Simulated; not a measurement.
Compare A (`CC1B[SiH2]O1`) with its isomer B (`BOC(=C)[SiH3]`).

Isolated molecules relaxed with PBE0-D4/def2-TZVP; ΔE leaves out vibrations. CCSD(T)/CBS is the MP2 limit (def2-TZVPP, def2-QZVPP) plus CCSD(T) − MP2 in def2-TZVPP, frozen cores. DFT in def2-TZVPP. B3LYP here is the variant with VWN-RPA as its local correlation; programs differ in this. Each species was taken in one conformer, which may not be the lowest.

A:

```xyz
12

C     1.153    1.174   -0.322
C    -0.167    0.617    0.185
B    -0.055   -0.628    1.152
Si   -1.115   -1.491   -0.312
O    -0.947    0.064   -0.920
H     1.791    0.385   -0.727
H     1.692    1.675    0.486
H     0.966    1.894   -1.122
H    -0.744    1.433    0.647
H     0.478   -0.713    2.213
H    -0.516   -2.531   -1.198
H    -2.537   -1.878   -0.082
```

B:

```xyz
12

B    -0.0597    0.9602    1.8456
O    -0.8917    0.2322    1.0765
C    -0.5363   -0.2873   -0.1520
C    -1.4565   -0.9904   -0.8040
Si    1.1810   -0.0132   -0.8801
H    -0.4921    1.3507    2.8872
H     1.0601    1.1915    1.4780
H    -2.4442   -1.1466   -0.3827
H    -1.2342   -1.4208   -1.7707
H     2.2424   -0.5929   -0.0181
H     1.4643    1.4294   -1.0906
H     1.1668   -0.7129   -2.1892
```

Task: Which isomer does CCSD(T)/CBS put lower? Give the gap. (An estimate is asked.)

Result: The calculation gave: B, by 52.0 kJ/mol.

Task: Give E(B) − E(A) in kJ/mol with PBE-D4, B3LYP, CCSD/def2-TZVPP, MP2/def2-TZVPP, CCSD(T)/def2-TZVPP, HF/def2-TZVPP, r2SCAN-D4. (Estimate.)

Result: the program gave: PBE-D4 -49.1, B3LYP -65.7, CCSD/def2-TZVPP -52.8, MP2/def2-TZVPP -51.1, CCSD(T)/def2-TZVPP -55.8, HF/def2-TZVPP -66.0, r2SCAN-D4 -49.2. None reverses the order clearly.

Largest T1 diagnostic: 0.014.

In def2-TZVPP, CCSD(T) changes the Hartree–Fock value by +10.2 kJ/mol (the triples alone add −3.0 kJ/mol) and MP2 changes it by +14.9 kJ/mol. From PBE to PBE0 (25 % exact exchange), in def2-TZVPP and without D4, E(B) − E(A) moves by +8.5 kJ/mol.

Wall-clock times of runs on species here (12 atoms): PBE-D4/def2-TZVPP single point (2 runs), 2.3 to 3.8 s each; PBE0-D4/def2-TZVPP single point (2 runs), 2.8 to 3.7 s each; r2SCAN-D4/def2-TZVPP single point (2 runs), 4 to 4.6 s each; PBE0-D4/def2-TZVP relaxation (2 runs), 23 to 29 s each; CCSD(T)/def2-TZVPP single point (2 runs), 1.7 to 2 min each; PBE0-D4/def2-TZVP vibrational analysis, 3.8 min. They ran on 4 threads of AMD EPYC 7B13 (where recorded). Some hosts were shared, and the program was a development build.
